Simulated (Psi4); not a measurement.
CH₃, charge +1, singlet, at a GFN2-xTB geometry (a state made from the parent by changing its charge). Base run: TPSS/6-31G** in Psi4.

Geometry (Å):
```xyz
4

C      0.0000     0.0000     0.0000
H     -0.0292     1.1022    -0.0075
H      0.9692    -0.5258     0.0077
H     -0.9400    -0.5764    -0.0002
```
Charge +1, spin multiplicity 1.
All else is at Psi4's defaults (density fitting, Cartesian functions).
Base energy -39.49018 Eh.

Variants of this job, named by their change:

```
change                       ΔE vs base (mEh)  SCF cycles  grid points  basis functions
---------------------------  ----------------  ----------  -----------  ---------------
base                                    0.000           5        87512               30
dft_radial_points = 50                  0.000           5        59153               30
dft_basis_tolerance = 1e-8              0.000           5        86415               30
dft_spherical_points = 110              0.004           5        31820               30
damping_percentage = 20                 0.000          16        87512               30
dft_spherical_points = 194             -0.007           5        56226               30
guess = huckel                          0.000           7        87512               30
dft_radial_points = 150                 0.000           5       173483               30
guess = sapgau                          0.000           6        87512               30
basis_guess = sto-3g                    0.000           5        87512               30
guess = core                            0.000           8        87512               30
dft_pruning_scheme = robust             0.002           5        60562               30
scf_type = dfdirj+link                  0.000           5        87512               30
```
